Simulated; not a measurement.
Reactions of BGeH$_{9}$Si$_{2}$ (`[BH2][GeH2][SiH2][SiH3]`).

Gas-phase electronic energies from the program, PBE0-D4/def2-TZVP geometries. CBS: MP2 limit from def2 TZ/QZ plus the TZ coupled-cluster correction, frozen cores. This one scheme is used for every species. DFT in def2-TZVPP. For Ge outer-core shells are correlated without core-valence functions, which leaves a few kJ/mol of doubt a bond. Scalar relativity is left out up to krypton. One conformer a species, not always the lowest.

| reaction | CCSD(T)/CBS(def2) (eV) |
| --- | --- |
| `[BH2][GeH2][SiH2][SiH3]` + `N=C=N` → `BN=C=N` + `[SiH3][SiH2][GeH3]` | -1.21 |
| `[BH2][GeH2][SiH2][SiH3]` + `O[SiH](O)S` → `O[SiH](S)[SiH2][SiH3]` + `[BH2][GeH2][OH]` | 1.27 |
| `[BH2][GeH2][SiH2][SiH3]` + `COCC=N` → `[BH2][GeH2][O]C` + `N=CC[SiH2][SiH3]` | -0.68 |
| `[BH2][GeH2][SiH2][SiH3]` + `N=C(N)F` → `BNC(=N)F` + `[SiH3][SiH2][GeH3]` | ? |

**Question.** Fill in the missing values. (An estimate is asked.)

**Answer.** The program gave: `[BH2][GeH2][SiH2][SiH3]` + `N=C(N)F` → `BNC(=N)F` + `[SiH3][SiH2][GeH3]`: -1.32 eV.

Largest T1 diagnostic: 0.017, for `N=C=N`.

Wall-clock times of runs on species here (5 to 14 atoms): PBE0-D4/def2-TZVPP single point (12 runs), 0.8 to 6 s each; CCSD(T)/def2-TZVPP single point (12 runs), 2.4 s to 14 min each. They ran on 2 to 4 threads of various AMD EPYC and Arm Neoverse processors. The hosts were shared, and the program was a development build.
